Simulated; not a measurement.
# Two structures, one formula

The two ends of one reaction step of C3H10Cl3FOSiTi, closed shell (PBE0-D4/def2-TZVP).

A:

```xyz
20
angstrom
Si -0.4794 0.3232 -0.5460
F 0.1232 -1.6413 1.9020
C -0.2638 1.7597 -1.7117
C -2.0531 0.4578 0.4296
C -0.3067 -1.3146 -1.3946
Ti 1.7546 -0.9893 1.9584
O 0.8335 0.4330 0.5468
Cl 3.0539 -1.6413 0.3176
Cl 2.5013 -2.2984 3.5536
Cl 2.3265 0.9321 2.9439
H -0.3033 2.7184 -1.1866
H 0.6873 1.6995 -2.2464
H -1.0650 1.7653 -2.4559
H -2.9224 0.3895 -0.2305
H -2.1125 1.4102 0.9626
H -2.1173 -0.3488 1.1628
H 0.6538 -1.3971 -1.9074
H -1.1013 -1.4343 -2.1365
H -0.3868 -2.1381 -0.6821
H 1.1774 1.3145 0.7204
```

B:

```json
{"atom": "Si1", "x (Å)": "-0.5712", "y (Å)": "-0.2339", "z (Å)": "-0.7202"}
{"atom": "F2", "x (Å)": "0.7913", "y (Å)": "-0.7161", "z (Å)": "0.0738"}
{"atom": "C3", "x (Å)": "-0.0754", "y (Å)": "1.2409", "z (Å)": "-1.7274"}
{"atom": "C4", "x (Å)": "-1.8319", "y (Å)": "0.1572", "z (Å)": "0.5804"}
{"atom": "C5", "x (Å)": "-1.0458", "y (Å)": "-1.6940", "z (Å)": "-1.7619"}
{"atom": "Ti6", "x (Å)": "2.0606", "y (Å)": "-0.0906", "z (Å)": "1.9716"}
{"atom": "O7", "x (Å)": "1.2737", "y (Å)": "1.4440", "z (Å)": "1.5082"}
{"atom": "Cl8", "x (Å)": "3.6915", "y (Å)": "-0.7901", "z (Å)": "0.6757"}
{"atom": "Cl9", "x (Å)": "0.7523", "y (Å)": "-1.5873", "z (Å)": "2.9221"}
{"atom": "Cl10", "x (Å)": "3.1890", "y (Å)": "0.6312", "z (Å)": "3.7071"}
{"atom": "H11", "x (Å)": "0.2880", "y (Å)": "2.0393", "z (Å)": "-1.0774"}
{"atom": "H12", "x (Å)": "0.7192", "y (Å)": "0.9849", "z (Å)": "-2.4323"}
{"atom": "H13", "x (Å)": "-0.9250", "y (Å)": "1.6222", "z (Å)": "-2.3006"}
{"atom": "H14", "x (Å)": "-2.7771", "y (Å)": "0.4543", "z (Å)": "0.1171"}
{"atom": "H15", "x (Å)": "-1.4904", "y (Å)": "0.9758", "z (Å)": "1.2170"}
{"atom": "H16", "x (Å)": "-2.0234", "y (Å)": "-0.7113", "z (Å)": "1.2147"}
{"atom": "H17", "x (Å)": "-0.2490", "y (Å)": "-1.9527", "z (Å)": "-2.4631"}
{"atom": "H18", "x (Å)": "-1.9470", "y (Å)": "-1.4757", "z (Å)": "-2.3417"}
{"atom": "H19", "x (Å)": "-1.2496", "y (Å)": "-2.5685", "z (Å)": "-1.1395"}
{"atom": "H20", "x (Å)": "1.4203", "y (Å)": "2.2706", "z (Å)": "1.9765"}
```

Computed with an electronic-structure code (basis: def2-TZVPP); correlated methods freeze the cores. B3LYP uses VWN-RPA correlation.

(1) Which structure is lower at CCSD(T), and by how much? (To be estimated.)

T1 diagnostic: at most 0.020.

Results:

(1) By the calculation: A, by 17.6 kJ/mol (electronic energy, against the other). By their contacts, A is C₃H₁₀Cl₃FOSiTi ([CH3][Si]([CH3])([CH3])[OH][Ti]([F])([Cl])([Cl])[Cl]) and B is C₃H₁₀Cl₃FOSiTi ([CH3][Si]([CH3])([CH3])[F][Ti]([OH])([Cl])([Cl])[Cl]).

All methods give the same order:

| method | E(B) − E(A) (kJ/mol) |
| --- | --- |
| SPW92 | 31.1 |
| PBE-D4 | 22.3 |
| BLYP-D4 | 18.0 |
| r2SCAN-D4 | 21.4 |
| B97M-V | 19.8 |
| PBE0-D4 | 21.2 |
| B3LYP-D4 | 17.0 |
| r2SCAN0-D4 | 20.3 |
| BHLYP-D4 | 17.0 |
| CAM-B3LYP-D4 | 18.0 |
| wB97X-V | 19.9 |
| wB97M-V | 19.4 |
| B2PLYP | 14.3 |
| PBE-QIDH | 19.5 |
| RPA on PBE | 16.6 |
| HF | 12.0 |
| MP2 | 14.2 |
| CCSD | 17.0 |
| CCSD(T) | 17.6 |

Labels in which every atom is bracketed show which atoms are joined, not bond orders.

For scale, one of the runs: CCSD(T)/def2-TZVPP, 527 basis functions, launched by `dft run in.yaml --threads 11 --pin off --events-out ev --progress --plain --max-ram 110592MiB --backend cuda --devices 0, --max-vram 75GiB`. The run took 51 s on 11 CPU threads of an AMD EPYC 7R13 and one NVIDIA H100 (shared host), with 1.4 GiB of host memory at its peak.
